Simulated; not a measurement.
The numbers below are computed, except where a source is named.
Hs2+, configuration [Rn] 5f14 6d5 7s1.

Level of theory: scalar-relativistic Kohn-Sham, LDA (Slater exchange, Perdew-Wang correlation), spin-polarised, spherical densities, finite nucleus; open shells are filled with parallel spins first (spin-orbit coupling, left out, can overturn this in heavy ions); Fermi nuclear charge, rms radius 5.97 fm (estimated from 0.836 A^(1/3) + 0.57 fm) (a radial shooting solver on a logarithmic mesh with Libxc functionals).

Energy parts (eV):
part                       energy
total                 -1156597.60
kinetic                1484761.94
electron-nucleus      -3039835.59
Hartree                 415242.14
exchange-correlation    -16766.09

Orbitals (lengths in bohr, moments of r in powers of bohr; <r^-3> diverges for s and p1/2):
| orbital | occ. | eigenvalue (eV) | <r^-3> | <r> |
|---|---|---|---|---|
| 1s up | 1 | -174019.4 | - | 0.01052 |
| 1s down | 1 | -174019.4 | - | 0.01052 |
| 2s up | 1 | -34811.87 | - | 0.04411 |
| 2s down | 1 | -34811.72 | - | 0.04411 |
| 2p up | 3 | -26842.22 | 97360 | 0.04359 |
| 2p down | 3 | -26842.08 | 97360 | 0.04359 |
| 3s up | 1 | -9242.296 | - | 0.1147 |
| 3s down | 1 | -9242.221 | - | 0.1147 |
| 3p up | 3 | -7103.564 | 25210 | 0.1232 |
| 3p down | 3 | -7103.488 | 25210 | 0.1232 |
| 3d up | 5 | -5698.611 | 2337 | 0.1133 |
| 3d down | 5 | -5698.501 | 2337 | 0.1133 |
| 4s up | 1 | -2591.981 | - | 0.2451 |
| 4s down | 1 | -2591.848 | - | 0.2451 |
| 4p up | 3 | -1898.612 | 7193 | 0.2722 |
| 4p down | 3 | -1898.482 | 7193 | 0.2721 |
| 4d up | 5 | -1363.802 | 625.3 | 0.2809 |
| 4d down | 5 | -1363.653 | 625.3 | 0.2809 |
| 4f up | 7 | -851.5758 | 146.4 | 0.2680 |
| 4f down | 7 | -851.4358 | 146.4 | 0.2680 |
| 5s up | 1 | -657.4410 | - | 0.4871 |
| 5s down | 1 | -657.1603 | - | 0.4871 |
| 5p up | 3 | -428.5945 | 2000 | 0.5600 |
| 5p down | 3 | -428.3227 | 2000 | 0.5599 |
| 5d up | 5 | -237.5102 | 150.5 | 0.6370 |
| 5d down | 5 | -237.1975 | 150.7 | 0.6366 |
| 5f up | 7 | -62.6090 | 23.33 | 0.8037 |
| 5f down | 7 | -61.9279 | 23.59 | 0.7976 |
| 6s up | 1 | -124.8217 | - | 1.026 |
| 6s down | 1 | -123.5003 | - | 1.020 |
| 6p up | 3 | -67.5229 | 354.2 | 1.292 |
| 6p down | 3 | -65.1665 | 366.1 | 1.278 |
| 6d up | 5 | -24.5049 | 14.40 | 1.882 |
| 6d down | 0 | -21.1672 | 14.76 | 1.893 |
| 7s up | 1 | -25.2120 | - | 2.460 |
| 7s down | 0 | -22.0257 | - | 2.537 |

The highest occupied level is 6d up at -24.505 eV. The spin density at the nucleus is 1188 e/bohr^3 (1s 2, 2s -7, 3s 3, 4s 3, 5s -0, 6s -144, 7s 1331). The density falls to 0.001 e/bohr^3 at r = 3.95 bohr. The electron density at the nucleus is 2.807e+07 e/bohr^3 (large components only). For comparison, the ionisation energy in NIST's Atomic Spectra Database is 29.3 eV (semi-empirical). In exact Kohn-Sham theory the highest level is minus the ionisation energy, but local and semilocal functionals leave it too shallow, through self-interaction and a potential that decays too fast; potentials with the right tail come closer.

Time and hardware: the calculation behind this took 0.36 s (wall time) on one thread (processor not recorded).
